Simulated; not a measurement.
System: C$_{2}$H$_{9}$Si$_{2}$, charge 0, multiplicity 2. It need not be the lowest isomer of its formula. SMILES: [CH2][SiH2]C[SiH3]
Structure (B3LYP-D3(BJ)/def2-TZVP minimum search):
```
C
H 1 1.0942
H 1 1.0942 2 106.81
Si 1 1.8768 2 108.84 3 -117.36
H 4 1.4826 1 110.28 2 -62.11
H 4 1.4826 5 108.43 1 120.84
H 4 1.4836 5 108.38 6 117.45
Si 1 1.8842 2 108.62 3 116.99
H 8 1.4841 1 108.51 2 -178.89
H 8 1.4841 9 108.79 1 117.87
C 8 1.8435 9 109.42 10 119.49
H 11 1.0845 8 122.76 9 31.77
H 11 1.0845 12 114.42 8 -177.55
```
Charge 0, spin multiplicity 2.

Property: atomisation energy (electronic, to ground-state atoms); the coupled-cluster value holds the core correlation from cc-pwCVTZ, in kcal/mol. Correlated levels leave the core frozen unless marked. UHF or UKS for open shells. No spin-orbit coupling. Non-relativistic. Basis-set limits of correlation are two-point, X^-3; Hartree-Fock from the larger set.

Level to compare with: CCSD(T)/CBS(cc-pV(T+d)Z,cc-pV(Q+d)Z) plus the core term, 1038.8 kcal/mol. It is a level with limits of its own, and the differences hold the functionals' basis error too.

Q: Rank these functionals by how close they come to CCSD(T)/CBS(cc-pV(T+d)Z,cc-pV(Q+d)Z), closest first: wB97M-V/def2-TZVPD; r2SCAN/def2-TZVPD; B3LYP/def2-TZVPD.

A: r2SCAN/def2-TZVPD (meta-GGA, 1037.4 kcal/mol, difference -1.4), wB97M-V/def2-TZVPD (range-separated hybrid meta-GGA with VV10, 1036.2 kcal/mol, difference -2.6), B3LYP/def2-TZVPD (global hybrid, 1026.2 kcal/mol, difference -12.6)
